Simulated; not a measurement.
GaEt2H (C4H11Ga), 16 atoms. Hardware: 2 threads of AMD EPYC 7R13 on a shared host.

The 6-31G sets use Cartesian d functions. Correlated methods freeze 13 core orbitals; core or outer-core shells of Ga are correlated, in sets that lack core-valence functions.

(1) How many basis functions does each of these runs have, and roughly what does it cost? RPA@PBE/def2-TZVP, charge 0 singlet, energy, from earlier orbitals; B97M-V/def2-TZVP, charge 0 singlet, energy, from earlier orbitals; r2SCAN-D4/def2-TZVP, charge 0 singlet, energy, from earlier orbitals; PBE-D4/def2-TZVP, charge 0 triplet at the geometry of the charge 0 singlet, energy, from earlier orbitals; PBE0-D4/def2-TZVP, charge 1 doublet at the geometry of the charge 0 singlet, energy; ωB97X-V/def2-TZVP, charge 0 singlet, energy, from earlier orbitals; HF/STO-3G, charge 0 singlet, energy; CAM-B3LYP-D4/def2-TZVP, charge 0 singlet, energy, from earlier orbitals; PBE0-D4/def2-TZVP, charge 0 triplet at the geometry of the charge 0 singlet, energy; HF/6-31G, charge 0 singlet, energy; PBE0-D4/def2-SVP, charge 0 singlet, energy, from earlier orbitals; PBE-D4/def2-SVP, charge 0 singlet, relaxation, 6 steps.

Answers

(1) Other jobs shared the machine, so times can vary by a factor of up to 3. A dash marks memory too small to be measured apart from the calling script's.

```csv
run,functions,fitting or Cholesky vectors,wall time,peak host memory (GiB)
"HF/STO-3G, charge 0 singlet, energy",49,618,0.4 s,–
"HF/6-31G, charge 0 singlet, energy",87,1110,0.95 s,–
"PBE0-D4/def2-SVP, charge 0 singlet, energy, from earlier orbitals",143,1659,2.6 s,–
"r2SCAN-D4/def2-TZVP, charge 0 singlet, energy, from earlier orbitals",238,1572,6.5 s,–
"PBE-D4/def2-TZVP, charge 0 triplet at the geometry of the charge 0 singlet, energy, from earlier orbitals",238,1572,6.5 s,–
"CAM-B3LYP-D4/def2-TZVP, charge 0 singlet, energy, from earlier orbitals",238,1607,6.5 s,0.83
"RPA@PBE/def2-TZVP, charge 0 singlet, energy, from earlier orbitals",238,1657,8.5 s,–
"PBE-D4/def2-SVP, charge 0 singlet, relaxation, 6 steps",143,1625,9.5 s,–
"ωB97X-V/def2-TZVP, charge 0 singlet, energy, from earlier orbitals",238,1607,13 s,0.89
"B97M-V/def2-TZVP, charge 0 singlet, energy, from earlier orbitals",238,1572,14 s,–
"PBE0-D4/def2-TZVP, charge 0 triplet at the geometry of the charge 0 singlet, energy",238,1617,20 s,0.98
"PBE0-D4/def2-TZVP, charge 1 doublet at the geometry of the charge 0 singlet, energy",238,1617,20 s,0.95
```
